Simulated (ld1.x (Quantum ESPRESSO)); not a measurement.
Scattering properties, TM potential for curium (Cm)

| Quantity | Value |
| --- | --- |
| Element | curium |
| Generator | ld1.x (Quantum ESPRESSO) 7.5 |
| Type | norm-conserving Troullier–Martins (Kleinman–Bylander form) |
| Functional | LDA (PZ) |
| Relativity | scalar-relativistic |
| Frozen core | [Xe] 4f14 5d10 6s2 |
| Valence charge | 16 |
| Reference configuration | 5f7 6p6 6d1 7s1.5 7p0.5 |
| Partial waves | 7s (bound): rc 2.45 bohr; 6p (bound): rc 2.60 bohr; 5f (bound): rc 1.65 bohr; 6d (bound): rc 2.35 bohr |
| Local potential | the d channel |
| Core correction | none |

Occupied shells without a wave of their own: 7p. They enter only through the test configuration that unscreens the potential.

The phase is arctan(r·u′/u) with u = r·R(r), unwrapped; energies in Ry, scanned from -4 to 5 Ry. A pole is an energy at which the radial function vanishes at the test radius. The pseudo phase is shifted by a multiple of π to meet the all-electron one at the reference energy, and phase errors are pseudo minus all-electron; the curves can meet again beyond the range given. Levels narrower than the energy grid can be missing from the lists of poles. Where the grid stepped over a known ghost or core level, its pole and its step of π were put in at the level’s energy.

For each channel, where are the poles, and over which energies does the pseudopotential scatter like the atom?

```tsv
channel	radius (bohr)	reference energy (Ry)	poles, all-electron	poles, pseudo	unbroken range about the reference energy with phases within 0.05 rad	phase error 1 Ry above the reference energy (rad)
s	2.83	-0.38	2.71	-0.43, 3.44	-0.4 to -0.2	+0.127
p	2.83	-1.98	-1.72, 4.81	-1.72, 4.06	below 0.4	-0.004
d	2.83	-0.21	0.96	0.95	below 2.9	-0.002
f	2.83	-0.57	-0.48, 4.29	-0.48, 4.99	below 1.1	+0.012
```

Note: ghost state, extra bound levels that the all-electron valence spectrum of the same l lacks: s at -5.9 eV. A true bound ghost makes a file unfit for plane-wave use.

Phases in the d channel:

| E (Ry) | all-electron | pseudo |
| --- | --- | --- |
| -4.00 | 1.383 | 1.383 |
| -3.76 | 1.376 | 1.376 |
| -3.52 | 1.368 | 1.368 |
| -3.28 | 1.359 | 1.359 |
| -3.04 | 1.349 | 1.349 |
| -2.80 | 1.338 | 1.337 |
| -2.56 | 1.324 | 1.323 |
| -2.32 | 1.307 | 1.307 |
| -2.08 | 1.286 | 1.286 |
| -1.84 | 1.260 | 1.260 |
| -1.60 | 1.226 | 1.225 |
| -1.36 | 1.177 | 1.176 |
| -1.12 | 1.103 | 1.103 |
| -0.88 | 0.979 | 0.978 |
| -0.64 | 0.732 | 0.731 |
| -0.40 | 0.159 | 0.158 |
| -0.16 | -0.683 | -0.683 |
| 0.08 | -1.147 | -1.147 |
| 0.32 | -1.353 | -1.354 |
| 0.56 | -1.464 | -1.465 |
| 0.80 | -1.534 | -1.536 |
| 1.04 | -1.586 | -1.588 |
| 1.28 | -1.627 | -1.631 |
| 1.52 | -1.663 | -1.668 |
| 1.76 | -1.697 | -1.704 |
| 2.00 | -1.732 | -1.741 |
| 2.24 | -1.770 | -1.783 |
| 2.48 | -1.815 | -1.834 |
| 2.72 | -1.871 | -1.901 |
| 2.96 | -1.946 | -1.998 |
| 3.20 | -2.058 | -2.155 |
| 3.44 | -2.243 | -2.441 |
| 3.68 | -2.578 | -2.979 |
| 3.92 | -3.145 | -3.639 |
| 4.16 | -3.728 | -4.055 |
| 4.40 | -4.079 | -4.271 |
| 4.64 | -4.271 | -4.394 |
| 4.88 | -4.385 | -4.472 |

Cost: the calculation behind this took 7.5 s of wall time on one thread (processor not recorded).
